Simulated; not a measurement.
All-electron atom: Md I in [Rn] 5f13 7s2 (the NIST ground configuration).

All-electron calculation, Dirac Kohn-Sham, LDA (Slater exchange, Perdew-Wang correlation), spin-unpolarised, spherical densities, point nucleus; open shells fill j = l - 1/2 first. Program: a radial shooting solver on a logarithmic mesh with Libxc functionals.

Energy parts (eV):
total: -975272.05
kinetic: 1274654.63
electron-nucleus: -2593681.88
Hartree: 358862.70
exchange-correlation: -15107.49

Orbitals (lengths in bohr, moments of r in powers of bohr):
orbital	occ.	eigenvalue (eV)	<r^2>	<r^4>
1s1/2	2	-146136.3	0.0001979	1.163e-07
2s1/2	2	-28310.71	0.002870	0.00001499
2p1/2	2	-27365.87	0.001934	8.323e-06
2p3/2	4	-21202.19	0.003090	0.00001882
3s1/2	2	-7347.862	0.01869	0.0005339
3p1/2	2	-6921.154	0.01663	0.0004452
3p3/2	4	-5466.316	0.02266	0.0008040
3d3/2	4	-4821.451	0.01679	0.0004960
3d5/2	6	-4544.589	0.01836	0.0005828
4s1/2	2	-1966.278	0.08513	0.01037
4p1/2	2	-1769.611	0.08397	0.01033
4p3/2	4	-1372.630	0.1096	0.01742
4d3/2	4	-1069.778	0.1064	0.01730
4d5/2	6	-999.8783	0.1141	0.01982
4f5/2	6	-600.3503	0.1026	0.01818
4f7/2	8	-580.8117	0.1061	0.01938
5s1/2	2	-452.8715	0.3454	0.1667
5p1/2	2	-371.4034	0.3677	0.1921
5p3/2	4	-267.0427	0.4814	0.3302
5d3/2	4	-149.9089	0.5795	0.5047
5d5/2	6	-134.5873	0.6264	0.5917
5f5/2	6	-6.5572	1.438	5.152
5f7/2	7	-4.4164	1.605	7.080
6s1/2	2	-61.8852	1.693	4.169
6p1/2	2	-37.7536	2.134	6.930
6p3/2	4	-22.1334	3.198	16.10
7s1/2	2	-4.3174	16.06	416.9

The highest occupied level is 7s1/2 at -4.317 eV. The density falls to 0.001 e/bohr^3 at r = 4.96 bohr. For comparison, the ionisation energy in NIST's Atomic Spectra Database is 6.6 eV (semi-empirical). In exact Kohn-Sham theory the highest level is minus the ionisation energy, but local and semilocal functionals leave it too shallow, through self-interaction and a potential that decays too fast; potentials with the right tail come closer. Summed over all electrons, <r^2> = 85.56 bohr^2, which gives a Langevin (diamagnetic) susceptibility term of -67.8 x 10^-6 cm^3/mol.

Beside tabulated values, note that spin-unpolarised runs miss the spin-polarisation part of the exchange energy of open shells.

Cost: the run behind this needed 5.5 s on one thread (processor not recorded).
